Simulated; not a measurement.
Relaxation of H9N3Si3 (intended: SMILES N1[SiH2]N[SiH2]N[SiH2]1; unrefined distance-geometry conformer 2). Method: B3LYP (VWN5)/def2-TZVP, restricted as run.

Input:
```yaml
crystal:
  periodic: [false, false, false]
  atoms:
    - { symbol: Si, position_ang: [-0.6612, -0.0129, 1.4618] }
    - { symbol: N, position_ang: [-1.6183, -0.4949, 0.0415] }
    - { symbol: Si, position_ang: [-1.0013, 0.4452, -1.3495] }
    - { symbol: N, position_ang: [0.6612, 0.9895, -1.0413] }
    - { symbol: Si, position_ang: [1.6517, -0.247, -0.234] }
    - { symbol: N, position_ang: [0.9585, -0.7358, 1.3308] }
    - { symbol: H, position_ang: [-0.479, 1.4559, 1.3684] }
    - { symbol: H, position_ang: [-1.3185, -0.3013, 2.7293] }
    - { symbol: H, position_ang: [-1.643, -1.5142, -0.1285] }
    - { symbol: H, position_ang: [-1.8501, 1.6525, -1.4478] }
    - { symbol: H, position_ang: [-1.1109, -0.2853, -2.6079] }
    - { symbol: H, position_ang: [0.6852, 1.8553, -0.4663] }
    - { symbol: H, position_ang: [2.9751, 0.334, 0.0104] }
    - { symbol: H, position_ang: [1.8035, -1.3831, -1.1478] }
    - { symbol: H, position_ang: [0.9471, -1.758, 1.4808] }
basis:
  gaussian: { orbitals: def2-TZVP }
hamiltonian:
  xc: b3lyp5
magnetization:
  spin_polarized: false
relax:
  f_tol: 0.004
  max_steps: 150
  escape_saddle: false
```

Output:

```
[...]
relax step   5: F+E_penalty+E_count = -28251.21055053 eV  Δ(F+E_penalty+E_count) = -1.152e-1 eV  max|allowed force component| = 2.634e-1 eV/Å  Δτ_max = 0.2000 Å  (36 SCF iters, accepted)
these checks for a lower state are left out or cut short: starts, cluster_reference, orbital_swaps, neighbouring_geometries, increment
integrals: 0.26 GiB planned
1644 factors; their error is unknown
mean field: 2.12 GiB planned
mean field -28251.25686200 eV, -1038.2145402889 hartree, gradient 1.4e-5 eV, S^2 0.000000; 0 other end points of the search recorded, 0 dependent functions left out
the calculation of the forces begins
reference -28251.25717982 eV, -1038.2145519684 hartree; 36, 36 occupied and 222, 222 virtual orbitals, 1644 factors
relax step   6: F+E_penalty+E_count = -28251.25686200 eV  Δ(F+E_penalty+E_count) = -4.631e-2 eV  max|allowed force component| = 1.971e-1 eV/Å  Δτ_max = 0.1998 Å  (29 SCF iters, accepted)
these checks for a lower state are left out or cut short: starts, cluster_reference, orbital_swaps, neighbouring_geometries, increment
integrals: 0.26 GiB planned
1644 factors; their error is unknown
mean field: 2.12 GiB planned
mean field -28251.27988735 eV, -1038.2153864548 hartree, gradient 2.3e-5 eV, S^2 0.000000; 0 other end points of the search recorded, 0 dependent functions left out
the calculation of the forces begins
reference -28251.28020677 eV, -1038.2153981934 hartree; 36, 36 occupied and 222, 222 virtual orbitals, 1644 factors
relax step   7: F+E_penalty+E_count = -28251.27988735 eV  Δ(F+E_penalty+E_count) = -2.303e-2 eV  max|allowed force component| = 9.265e-2 eV/Å  Δτ_max = 0.1675 Å  (29 SCF iters, accepted)
these checks for a lower state are left out or cut short: starts, cluster_reference, orbital_swaps, neighbouring_geometries, increment
integrals: 0.26 GiB planned
1644 factors; their error is unknown
mean field: 2.12 GiB planned
mean field evaluation 64: about -28251.2846 eV, gradient 2.7e-1 eV
mean field -28251.28472614 eV, -1038.2155642772 hartree, gradient 1.2e-5 eV, S^2 0.000000; 0 other end points of the search recorded, 0 dependent functions left out
the calculation of the forces begins
reference -28251.28504469 eV, -1038.2155759835 hartree; 36, 36 occupied and 222, 222 virtual orbitals, 1644 factors
relax step   8: F+E_penalty+E_count = -28251.28472614 eV  Δ(F+E_penalty+E_count) = -4.839e-3 eV  max|allowed force component| = 3.458e-2 eV/Å  Δτ_max = 0.0836 Å  (30 SCF iters, accepted)
these checks for a lower state are left out or cut short: starts, cluster_reference, orbital_swaps, neighbouring_geometries, increment
integrals: 0.26 GiB planned
1644 factors; their error is unknown
mean field: 2.12 GiB planned
mean field -28251.28545929 eV, -1038.2155912197 hartree, gradient 1.2e-5 eV, S^2 0.000000; 0 other end points of the search recorded, 0 dependent functions left out
the calculation of the forces begins
reference -28251.28577644 eV, -1038.2156028750 hartree; 36, 36 occupied and 222, 222 virtual orbitals, 1644 factors
relax step   9: F+E_penalty+E_count = -28251.28545929 eV  Δ(F+E_penalty+E_count) = -7.331e-4 eV  max|allowed force component| = 1.345e-1 eV/Å  Δτ_max = 0.0943 Å  (30 SCF iters, accepted)
these checks for a lower state are left out or cut short: starts, cluster_reference, orbital_swaps, neighbouring_geometries, increment
integrals: 0.26 GiB planned
1644 factors; their error is unknown
mean field: 2.12 GiB planned
mean field -28251.28550929 eV, -1038.2155930572 hartree, gradient 1.2e-5 eV, S^2 0.000000; 0 other end points of the search recorded, 0 dependent functions left out
the calculation of the forces begins
reference -28251.28582653 eV, -1038.2156047158 hartree; 36, 36 occupied and 222, 222 virtual orbitals, 1644 factors
relax step  10: F+E_penalty+E_count = -28251.28550929 eV  Δ(F+E_penalty+E_count) = -5.000e-5 eV  max|allowed force component| = 2.026e-1 eV/Å  Δτ_max = 0.0169 Å  (32 SCF iters, accepted)
these checks for a lower state are left out or cut short: starts, cluster_reference, orbital_swaps, neighbouring_geometries, increment
integrals: 0.26 GiB planned
1644 factors; their error is unknown
mean field: 2.12 GiB planned
mean field -28251.28673952 eV, -1038.2156382674 hartree, gradient 1.2e-5 eV, S^2 0.000000; 0 other end points of the search recorded, 0 dependent functions left out
the calculation of the forces begins
reference -28251.28705674 eV, -1038.2156499249 hartree; 36, 36 occupied and 222, 222 virtual orbitals, 1644 factors
relax step  11: F+E_penalty+E_count = -28251.28673952 eV  Δ(F+E_penalty+E_count) = -1.230e-3 eV  max|allowed force component| = 2.962e-3 eV/Å  Δτ_max = 0.0203 Å  (31 SCF iters, accepted)
these checks for a lower state are left out or cut short: starts, cluster_reference, orbital_swaps, neighbouring_geometries, increment
integrals: 0.26 GiB planned
1644 factors; their error is unknown
mean field: 2.12 GiB planned
mean field evaluation 96: about -28251.2868 eV, gradient 1.1e-5 eV
mean field -28251.28677457 eV, -1038.2156395557 hartree, gradient 1.1e-5 eV, S^2 0.000000; 0 other end points of the search recorded, 0 dependent functions left out
the calculation of the forces begins
reference -28251.28709183 eV, -1038.2156512145 hartree; 36, 36 occupied and 222, 222 virtual orbitals, 1644 factors
relax step  12: F+E_penalty+E_count = -28251.28677457 eV  Δ(F+E_penalty+E_count) = -3.506e-5 eV  max|allowed force component| = 9.211e-3 eV/Å  Δτ_max = 0.0071 Å  (33 SCF iters, accepted)
these checks for a lower state are left out or cut short: starts, cluster_reference, orbital_swaps, neighbouring_geometries, increment
integrals: 0.26 GiB planned
1644 factors; their error is unknown
mean field: 2.12 GiB planned
mean field -28251.28678860 eV, -1038.2156400712 hartree, gradient 1.1e-5 eV, S^2 0.000000; 0 other end points of the search recorded, 0 dependent functions left out
the calculation of the forces begins
reference -28251.28710585 eV, -1038.2156517300 hartree; 36, 36 occupied and 222, 222 virtual orbitals, 1644 factors
relax step  13: F+E_penalty+E_count = -28251.28678860 eV  Δ(F+E_penalty+E_count) = -1.403e-5 eV  max|allowed force component| = 1.074e-2 eV/Å  Δτ_max = 0.0081 Å  (32 SCF iters, accepted)
these checks for a lower state are left out or cut short: starts, cluster_reference, orbital_swaps, neighbouring_geometries, increment
integrals: 0.26 GiB planned
1644 factors; their error is unknown
mean field: 2.12 GiB planned
mean field -28251.28679293 eV, -1038.2156402303 hartree, gradient 1.3e-5 eV, S^2 0.000000; 0 other end points of the search recorded, 0 dependent functions left out
the calculation of the forces begins
reference -28251.28711018 eV, -1038.2156518891 hartree; 36, 36 occupied and 222, 222 virtual orbitals, 1644 factors
relax step  14: F+E_penalty+E_count = -28251.28679293 eV  Δ(F+E_penalty+E_count) = -4.331e-6 eV  max|allowed force component| = 1.744e-3 eV/Å  Δτ_max = 0.0031 Å  (24 SCF iters, accepted)
integrals: 0.26 GiB planned
1644 factors; their error is unknown
mean field: 2.12 GiB planned
mean field -28251.28679293 eV, -1038.2156402303 hartree, gradient 1.5e-5 eV, S^2 0.000000; 1 other end points of the search recorded, 0 dependent functions left out
the calculation of the forces begins
reference -28251.28711018 eV, -1038.2156518891 hartree; 36, 36 occupied and 222, 222 virtual orbitals, 1644 factors
Total energy: -28251.28711018 eV, -1038.2156518891 hartree
Atom 0 at    -0.705727    -0.203606     1.555923 Å, force    -0.000651    -0.000175    -0.000246 eV/Å
Atom 1 at    -1.654511    -0.144470     0.102937 Å, force    -0.001554    -0.001088     0.000090 eV/Å
Atom 2 at    -1.048570     0.483886    -1.386937 Å, force     0.000320     0.000150     0.001036 eV/Å
Atom 3 at     0.646036     0.743402    -1.123733 Å, force     0.000801     0.000439    -0.000866 eV/Å
Atom 4 at     1.787654    -0.164610    -0.185354 Å, force    -0.001744     0.000479     0.000547 eV/Å
Atom 5 at     0.907257    -0.730572     1.188051 Å, force     0.000710    -0.000021     0.000539 eV/Å
Atom 6 at    -0.666235     1.136120     2.186172 Å, force     0.000134     0.000209    -0.000182 eV/Å
Atom 7 at    -1.324207    -1.172351     2.492790 Å, force     0.000003    -0.000124     0.000054 eV/Å
Atom 8 at    -2.487757    -0.714261     0.072309 Å, force     0.001327     0.000809     0.000316 eV/Å
Atom 9 at    -1.611053     1.798285    -1.791925 Å, force    -0.000231    -0.000363    -0.000654 eV/Å
Atom 10 at    -1.372083    -0.483846    -2.468499 Å, force    -0.000447     0.000738    -0.000383 eV/Å
Atom 11 at     1.013284     1.592044    -1.532346 Å, force    -0.000485    -0.000387     0.000044 eV/Å
Atom 12 at     2.904786     0.765879     0.121639 Å, force     0.000823    -0.000768    -0.000473 eV/Å
Atom 13 at     2.374310    -1.340262    -0.881453 Å, force     0.001379     0.000455    -0.000020 eV/Å
Atom 14 at     1.236815    -1.565737     1.650327 Å, force    -0.000386    -0.000353     0.000198 eV/Å
Dipole moment:    -0.030918    -0.145956    -0.005117 e Å
```

Vibrations at the relaxed geometry, end of the output:

```
Atom 8 at    -2.487757    -0.714261     0.072309 Å, force     0.001348     0.000858     0.000303 eV/Å
Atom 9 at    -1.611053     1.798285    -1.791925 Å, force    -0.000200    -0.000384    -0.000691 eV/Å
Atom 10 at    -1.372083    -0.483846    -2.468499 Å, force    -0.000506     0.000752    -0.000341 eV/Å
Atom 11 at     1.013284     1.592044    -1.532347 Å, force    -0.000545    -0.000396     0.000044 eV/Å
Atom 12 at     2.904786     0.765880     0.121639 Å, force     0.000815    -0.000769    -0.000468 eV/Å
Atom 13 at     2.374310    -1.340262    -0.881453 Å, force     0.001327     0.000395     0.000026 eV/Å
Atom 14 at     1.236814    -1.565737     1.650327 Å, force    -0.000388    -0.000308     0.000173 eV/Å
Dipole moment:    -0.030917    -0.145952    -0.005125 e Å
Vibrations: 79.55 113.26 154.86 255.19 300.51 307.65 321.49 405.70 496.62 587.65 613.74 648.90 660.43 689.79 703.08 738.87 762.21 782.50 811.94 920.98 931.77 945.53 970.34 971.54 989.82 1019.94 1022.74 1159.49 1185.56 1213.22 2180.09 2183.64 2197.46 2202.78 2215.75 2223.57 3572.05 3584.93 3585.54 cm⁻¹, zero-point energy 2.771710 eV
```

Outcome: the intended bonds are there; minimum. Bonds are judged by distance (1.2 times the sum of covalent radii, 1.32 for bridging hydrogen, 1.5 where pieces are held stiffly; atoms across a flat four-ring of two O, N, S or halogen bridges, and doubly bridged s-block atoms, are not joined).
